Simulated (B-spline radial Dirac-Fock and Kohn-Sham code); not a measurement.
These are calculated numbers from a radial finite-basis atomic code; the model is ΔSCF Dirac-Fock with Breit, self-energy and vacuum polarisation, finite nucleus, configuration average. Free neutral atoms.

Question: Order these X-ray lines by photon energy, lowest first.
A. At Mα1
B. Yb Mα1
C. Rb Lβ3
D. Hg Mα1
E. Ta Mα2
F. Fr Mζ2

Answer: B (1522.5 eV), E (1710.3 eV), C (1829.6 eV), F (2122.6 eV), D (2198.2 eV), A (2582.8 eV).
